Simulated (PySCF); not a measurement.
In(H)2(F)(NH3) (FH5InN), SMILES N.[F][InH2] (of its parts, which are bonded in the computed structure), neutral, multiplicity 1.

Geometry: B3LYP-D3(BJ)/def2-SVP. The def2 effective core potentials stand for the cores of In; spin–orbit coupling is left out.

Method: PySCF with B3LYP-D3(BJ)/def2-SVP.

Frequencies are harmonic and unscaled.

| mode | ν (cm⁻¹) | IR (km/mol) | Raman (Å⁴/amu) | depolarisation | moving atoms (share of kinetic energy) |
|---|---|---|---|---|---|
| 1 | 153 | 29.5 | 1.5 | 0.70 | F 49 %, N 24 %, H 18 %, In 9 % |
| 2 | 217 | 0.0 | 0.0 | – | H 97 % |
| 3 | 290 | 0.3 | 15.7 | 0.75 | H 99 % |
| 4 | 293 | 17.4 | 0.8 | 0.12 | N 69 %, H 17 %, In 12 % |
| 5 | 407 | 36.4 | 21.1 | 0.75 | H 92 % |
| 6 | 521 | 101.3 | 3.3 | 0.18 | F 61 %, H 24 %, In 11 % |
| 7 | 563 | 76.0 | 8.2 | 0.75 | H 87 %, N 11 % |
| 8 | 567 | 37.7 | 9.1 | 0.72 | H 77 %, F 19 % |
| 9 | 584 | 131.8 | 13.5 | 0.72 | H 89 % |
| 10 | 638 | 155.1 | 3.1 | 0.59 | H 87 %, N 11 % |
| 11 | 1126 | 174.2 | 1.1 | 0.75 | H 84 %, N 16 % |
| 12 | 1601 | 19.4 | 10.2 | 0.74 | H 95 % |
| 13 | 1645 | 14.8 | 6.1 | 0.75 | H 95 % |
| 14 | 1784 | 51.5 | 307.4 | 0.16 | H 100 % |
| 15 | 1789 | 310.4 | 46.5 | 0.75 | H 99 % |
| 16 | 3398 | 42.8 | 80.8 | 0.02 | H 97 % |
| 17 | 3549 | 53.6 | 61.3 | 0.26 | H 93 % |
| 18 | 3603 | 31.5 | 60.4 | 0.75 | H 92 %, N 8 % |
